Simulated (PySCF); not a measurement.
Polonium: highly charged ions in a basis for the neutral atom

Po¹³⁺ [Xe] 4f14 5d3, Po¹⁴⁺ [Xe] 4f14 5d2. Calculation: PySCF 2.14, in def2-SVP with the def2 core potential (60 electrons) (4s4p2d, 26 functions); scalar relativity through the core potential. No spin-orbit coupling, so a gap to NIST mixes the basis error with missing relativistic terms.

Changed run: basis of the neutral atom used for a highly charged ion. This setting is unsound on purpose.

```json
{"species": "Po¹³⁺", "method": "UHF", "sound run (hartree)": "not run", "changed run (hartree)": "-184.96533", "converged": "yes"}
{"species": "Po¹³⁺", "method": "M06-2X", "sound run (hartree)": "not run", "changed run (hartree)": "-185.31626", "converged": "yes"}
{"species": "Po¹³⁺", "method": "PBE0", "sound run (hartree)": "not run", "changed run (hartree)": "-185.46427", "converged": "yes"}
{"species": "Po¹⁴⁺", "method": "UHF", "sound run (hartree)": "not run", "changed run (hartree)": "-175.54005", "converged": "yes"}
{"species": "Po¹⁴⁺", "method": "M06-2X", "sound run (hartree)": "not run", "changed run (hartree)": "-175.87356", "converged": "yes"}
{"species": "Po¹⁴⁺", "method": "PBE0", "sound run (hartree)": "not run", "changed run (hartree)": "-176.00183", "converged": "yes"}
```

Ionisation energy of Po¹³⁺:

```tsv
method	changed run (eV)	NIST (eV)
UHF	256.48	257 ± 3
M06-2X	256.95	257 ± 3
PBE0	257.49	257 ± 3
```

The contracted functions were made for the neutral atom and can be too rigid for a highly charged ion.

Time and hardware: 16 of the runs behind this (PySCF) took 0.01 to 1.2 s of wall time each (median 0.24 s), on one thread of Arm Neoverse N1. The hosts were shared with other jobs, which can slow a run. Work shared with other runs, such as the integrals, isn't counted.
